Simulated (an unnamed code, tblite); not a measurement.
Forces on InH2(OEt) (C₂H₇InO) at its PBE-D4/def2-SVP geometry. Charge 0, multiplicity 1.

In the def2 sets In takes a core potential; there is no spin–orbit coupling. The xTB rows come from tblite. Another isomer (singlet) lies 0.94 eV lower at PBE0-D4/def2-TZVP; other spin states weren't run for this one.

GFN1-xTB (tblite), largest force 1.02 eV/Å:

```xyz
11
positions Å, forces eV/Å
C     0.346   -0.785    0.780    0.671   -0.565    0.517
C    -1.121   -0.428    0.568   -0.745    0.227   -0.164
In    0.992    1.301   -1.464    0.297    0.241   -0.286
O     1.273   -0.116   -0.036   -0.688    0.286   -0.208
H     2.567    1.674   -2.061   -0.564   -0.153    0.232
H    -0.613    1.848   -1.814    0.498   -0.197    0.136
H     0.472   -1.888    0.634   -0.167    0.339   -0.014
H     0.609   -0.597    1.852   -0.197    0.016   -0.320
H    -1.773   -1.010    1.253    0.452    0.265   -0.331
H    -1.309    0.650    0.760    0.188   -0.555   -0.089
H    -1.445   -0.649   -0.472    0.255    0.096    0.526
```

GFN2-xTB (tblite), largest force 0.73 eV/Å:

```
C 0.291 -0.477 0.473
C -0.703 0.172 -0.110
In 0.035 -0.498 0.509
O -0.425 0.262 -0.214
H -0.300 0.000 0.040
H 0.215 0.066 -0.099
H -0.050 0.492 -0.090
H -0.093 0.069 -0.490
H 0.488 0.282 -0.352
H 0.243 -0.453 -0.089
H 0.298 0.085 0.423
```

PBE-D4/def2-TZVP (unnamed code), largest force 0.54 eV/Å:

```
C -0.142 -0.347 0.384
C -0.235 0.099 -0.079
In -0.005 -0.121 0.129
O 0.102 0.247 -0.269
H -0.097 -0.029 0.042
H 0.109 -0.048 0.033
H -0.023 0.288 -0.010
H -0.053 -0.003 -0.284
H 0.189 0.136 -0.164
H 0.061 -0.275 -0.046
H 0.094 0.052 0.264
```

Wall time with 11 atoms in the input: PBE-D4/def2-TZVP single point in the unnamed code, 3 s on 2 threads, on Intel Xeon Platinum 8488C. The hosts were shared with other jobs. The unnamed code was a development build.
